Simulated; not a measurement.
`[CH3][In]([NH2])[NH2]` + `FC[TeH]` → `[CH3][In]([NH2])[TeH]` + `NCF`  (formal exchange of groups at the In–N bond)

Gas-phase electronic energies from the program, PBE0-D4/def2-TZVP geometries. CCSD(T)/CBS is the MP2 limit (def2-TZVPP, def2-QZVPP) plus CCSD(T) − MP2 in def2-TZVPP, frozen cores. DFT in def2-TZVPP. HSE06 is defined as in plane-wave codes. def2 core potentials past Kr. For In, Te outer-core shells are correlated without core-valence functions, which leaves a few kJ/mol of doubt a bond. Each species was taken in one conformer, which may not be the lowest.

`[CH3][In]([NH2])[NH2]`:

Cartesian coordinates in Å:
```
C 1.195 -0.161 1.564
In -0.109 -0.001 -0.123
N -1.849 1.035 -0.097
N 0.108 -1.098 -1.811
H 1.679 -1.138 1.577
H 0.634 -0.028 2.489
H 1.966 0.608 1.512
H -1.968 1.790 0.561
H -2.296 1.276 -0.968
H 1.016 -1.464 -2.053
H -0.376 -0.819 -2.651
```

`FC[TeH]`:

Z-matrix (Å, degrees):
```
C
Te 1 2.145
F 1 1.369 2 113.1
H 1 1.090 2 108.4 3 121.2
H 1 1.091 2 106.4 3 -119.8
H 2 1.657 1 93.1 3 -81.4
```

`[CH3][In]([NH2])[TeH]`:

Cartesian coordinates in Å:
```
C -1.426 -0.838 0.490
In 0.376 0.141 -0.126
N 0.665 2.124 0.109
Te 2.547 -1.137 -1.102
H -1.189 -1.611 1.222
H -2.116 -0.120 0.932
H -1.898 -1.309 -0.373
H 1.413 2.595 -0.374
H -0.126 2.743 0.208
H 1.753 -2.588 -0.987
```

`NCF`:

```xyz
7

N    -0.145   -0.007    0.882
C     0.191   -0.228   -0.462
F    -0.185    0.821   -1.319
H     0.323    0.797    1.275
H    -1.141    0.072    1.029
H     1.272   -0.334   -0.569
H    -0.315   -1.120   -0.836
```

```tsv
level	ΔE (kJ/mol)	difference from CCSD(T)/CBS
B97M-V	-135.2	-1.8
HSE06-D4	-147.3	-13.9
CAM-B3LYP-D4	-139.6	-6.2
B2PLYP	-138.2	-4.8
r2SCANh	-144.6	-11.2
HF/def2-SVP	-192.2	-58.8
HF/def2-TZVPP	-160.7	-27.3
CCSD(T)/def2-TZVPP	-134.4	-1.0
MP2/def2-QZVPP	-136.8	-3.4
CCSD/CBS(def2)	-136.4	-3.0
CCSD(T)/CBS	-133.4	0
```

Largest T1 diagnostic among the species: 0.013.

From r2SCAN to r2SCAN0 (25 % exact exchange), in def2-TZVPP and without D4, ΔE moves by −8.6 kJ/mol. In def2-TZVPP, CCSD(T) changes the Hartree–Fock value by +26.4 kJ/mol (the triples alone add +3.0 kJ/mol) and MP2 changes it by +22.4 kJ/mol.

CCSD(T)/CBS has its own doubt, a few kJ/mol and more with outer-core shells, so smaller differences from it don't rank the levels.

Wall times of runs on species here (6 to 11 atoms): PBE0-D4/def2-TZVPP single point (4 runs), 1.1 to 9 s each on 2 to 4 threads; CCSD(T)/def2-SVP single point (4 runs), 0.75 to 11 s each on 2 to 4 threads, plus one NVIDIA H100 GPU for one of the runs; MP2/def2-QZVPP single point (4 runs), 6 to 31 s each on 2 to 4 threads, plus one NVIDIA H100 GPU for one of the runs; PBE0-D4/def2-TZVP vibrational analysis (4 runs), 32 s to 3.9 min each on 2 to 4 threads, plus one NVIDIA H100 GPU for one of the runs. They ran on various AMD EPYC, Arm Neoverse and Intel Xeon processors (where recorded). Some hosts and some GPUs were shared with other jobs. The program was a development build.
